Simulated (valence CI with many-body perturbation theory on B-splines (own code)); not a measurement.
The numbers below are computed, except where a source is named.
Bh⁹¹⁺: what each term of the Hamiltonian does

Level of theory: relativistic CI+MBPT: six valence electrons over a frozen Dirac-Fock core [Ne], radial functions for each j: 9 s, 9 p, 8 d, 6 f, 3 g, 1 h, with the one-electron correlation potential Σ1, the two-electron term Σ2, the three-electron term Σ3, Breit, model QED; selected CI, second order for the rest, scaled by the run's own slope (own B-spline code, finite nucleus).

No measured spectrum was set against this ion. As an estimate, large intervals hold to a few tenths of a per cent, small ones and those within an open d or f shell to about a per cent. Among the levels kept, up to 1500 cm⁻¹ of a level comes from second order outside the variational space, and about a tenth of that is noise between levels of different J, which matters for small intervals.

Each rung adds one term. CI alone is the Dirac-Coulomb CI over the frozen core; QED comes last and gives the full result, which names the levels. Energies are above (3s^2 3p1/2^2 3p3/2^2) J=2 on the same rung, in eV.

Levels are named by their leading jj configuration (3d3/2^4 stands for four electrons in 3d with j = 3/2), which in mixed levels can hold well under half, so a name can repeat and another be missing. Letters in brackets count levels of one name in rising energy.

```tsv
Level	CI alone	+ Σ1	+ Σ2	+ Σ3	+ Breit	Full
(3s^2 3p1/2^2 3p3/2^2) J=0	30.4	30.4	30.4	30.3	32.3	32.3
(3s^2 3p1/2^2 3p3/2 3d3/2) J=2	388.0	387.6	387.1	386.7	386.9	381.9
(3s^2 3p1/2^2 3p3/2 3d3/2) J=3	403.8	403.4	402.9	402.4	401.0	395.9
(3s^2 3p1/2^2 3p3/2 3d3/2) J=1	402.6	402.3	401.7	401.2	402.0	396.9
(3s^2 3p1/2^2 3p3/2 3d3/2) J=0	401.1	400.8	400.3	399.9	402.7	397.6
(3s^2 3p1/2^2 3d3/2^2) J=2	792.9	792.1	791.1	790.1	790.8	780.6
(3s^2 3p1/2^2 3d3/2^2) J=0	831.9	831.1	830.2	829.1	833.5	823.3
(3s^2 3p1/2^2 3p3/2 3d5/2) J=4	839.0	839.0	838.6	838.0	828.3	824.2
(3s^2 3p1/2^2 3p3/2 3d5/2) J=2	853.3	853.3	852.7	852.1	843.9	839.8
(3s^2 3p1/2^2 3p3/2 3d5/2) J=3	881.3	881.3	880.5	879.7	870.7	866.5
(3s^2 3p1/2^2 3p3/2 3d5/2) J=1	898.4	898.4	897.7	896.8	890.4	886.2
(3s^2 3p1/2^2 3d3/2 3d5/2) J=3	1253.3	1252.9	1251.8	1250.6	1242.2	1233.0
(3s^2 3p1/2^2 3d3/2 3d5/2) J=2	1270.0	1269.6	1268.5	1267.3	1259.5	1250.3
(3s^2 3p1/2^2 3d3/2 3d5/2) J=4	1278.6	1278.2	1277.2	1275.9	1264.6	1255.3
(3s^2 3p1/2^2 3d3/2 3d5/2) J=1	1277.4	1277.0	1275.8	1274.6	1270.0	1260.7
(3s^2 3p1/2^2 3d5/2^2) J=4	1727.2	1727.2	1726.0	1724.6	1706.5	1698.2
(3s^2 3p1/2^2 3d5/2^2) J=2	1741.0	1741.0	1739.8	1738.4	1723.2	1714.9
(3s^2 3p1/2^2 3d5/2^2) J=0	1778.4	1778.4	1777.3	1775.9	1764.6	1756.3
(3s^2 3p1/2 3p3/2^3) J=1	2303.6	2304.3	2304.9	2304.8	2280.6	2280.5
(3s^2 3p1/2 3p3/2^3) J=2	2318.1	2318.8	2319.4	2319.2	2293.3	2293.2
(3s 3p1/2^2 3p3/2^3) J=2	2641.8	2642.0	2642.2	2642.3	2630.0	2616.4
(3s^2 3p1/2 3p3/2^2 3d3/2) J=1 [a]	2659.4	2659.6	2659.9	2659.7	2639.6	2632.1
(3s^2 3p1/2 3p3/2^2 3d3/2) J=2 [a]	2675.5	2675.7	2675.9	2675.5	2650.1	2644.3
(3s^2 3p1/2 3p3/2^2 3d3/2) J=0	2677.2	2677.4	2677.7	2677.2	2652.0	2646.8
(3s^2 3p1/2 3p3/2^2 3d3/2) J=3 [a]	2688.5	2688.7	2688.9	2688.4	2660.1	2654.9
(3s^2 3p1/2 3p3/2^2 3d3/2) J=1 [b]	2687.2	2687.4	2687.5	2687.1	2667.6	2658.4
(3s^2 3p1/2 3p3/2^2 3d3/2) J=4	2699.2	2699.5	2699.7	2699.2	2668.6	2663.4
(3s^2 3p1/2 3p3/2^2 3d3/2) J=2 [b]	2720.9	2721.2	2721.3	2720.7	2694.9	2689.5
(3s^2 3p1/2 3p3/2^2 3d3/2) J=3 [b]	2747.6	2747.8	2747.5	2746.8	2719.6	2714.4
(3s^2 3p1/2 3p3/2^2 3d3/2) J=2 [c]	2764.1	2764.3	2763.7	2763.1	2739.8	2732.9
(3s^2 3p1/2 3p3/2^2 3d3/2) J=1 [c]	2774.3	2774.5	2774.0	2773.3	2750.1	2744.2
```

Q: How does the ionisation energy move along the ladder, and which term matters most?

A: CI alone 14333, + Σ1 14334, + Σ2 14334, + Σ3 14333, + Breit 14316, + QED 14312 eV. The largest step is Breit, -17 eV. NIST lists 14300 ± 300 eV (theoretical).

The calculation behind this needed 5.7 min (wall time) on one thread of Intel Xeon at 2.3 GHz. The host was shared with other jobs.
